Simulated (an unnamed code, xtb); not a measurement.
One start, two levels: C2H8GaN (intended: SMILES CN[CH2][GaH2]), torsions set: C1-N2-C3-Ga4 = 120 deg, H5-C1-N2-C3 = 60 deg, N2-C3-Ga4-H11 = 60 deg.

```xyz
12

C     -1.2030     1.0413     0.7757
N      0.1463     0.7983     0.2991
C      0.4378    -0.5968     0.1295
Ga     0.9185    -1.1050    -1.6747
H     -1.2764     0.5169     1.7650
H     -1.9778     0.7096     0.0604
H     -1.4025     2.1166     0.9533
H      0.8223     1.1755     1.0160
H      1.2828    -0.8161     0.8297
H     -0.4254    -1.1737     0.5524
H      2.2544    -0.3667    -2.3083
H      0.4230    -2.2999    -2.3983
```
Charge 0, spin multiplicity 1.

With GFN2-xTB (xtb) the first stationary point (minimum) lies 16.1 kcal/mol below the start; the intended bonds are there; point group C1.

**Question.** What does B3LYP (VWN5)/def2-TZVP, restricted as run in the unnamed code give from the same start?

**Answer.** A different structure: the first stationary point (minimum) lies 17.0 kcal/mol below the start; it rearranges (formed N2–Ga4); point group C1.
Bonds (Å): C1–N2 1.460, C1–H5 1.097, C1–H6 1.090, C1–H7 1.091, N2–C3 1.508, N2–Ga4 2.180, N2–H8 1.011, C3–Ga4 1.988, C3–H9 1.087, C3–H10 1.087, Ga4–H11 1.569, Ga4–H12 1.568; angles (°): N2–C1–H5 112.2, N2–C1–H6 109.2, N2–C1–H7 109.8, H5–C1–H6 108.3, H5–C1–H7 109.2, H6–C1–H7 108.0, C1–N2–C3 116.8, C1–N2–Ga4 128.9, C1–N2–H8 111.2, C3–N2–Ga4 62.1, C3–N2–H8 111.2, Ga4–N2–H8 115.9, N2–C3–Ga4 75.8, N2–C3–H9 112.2 (the first ones only). B3LYP (VWN5): The intended structure (SMILES CN[CH2][GaH2]) lies 3.45 kcal/mol higher at this level. Bonds are judged by distance (1.2 times the sum of covalent radii, 1.32 for bridging hydrogen, 1.5 where pieces are held stiffly; atoms across a flat four-ring of two O, N, S or halogen bridges, and doubly bridged s-block atoms, are not joined).
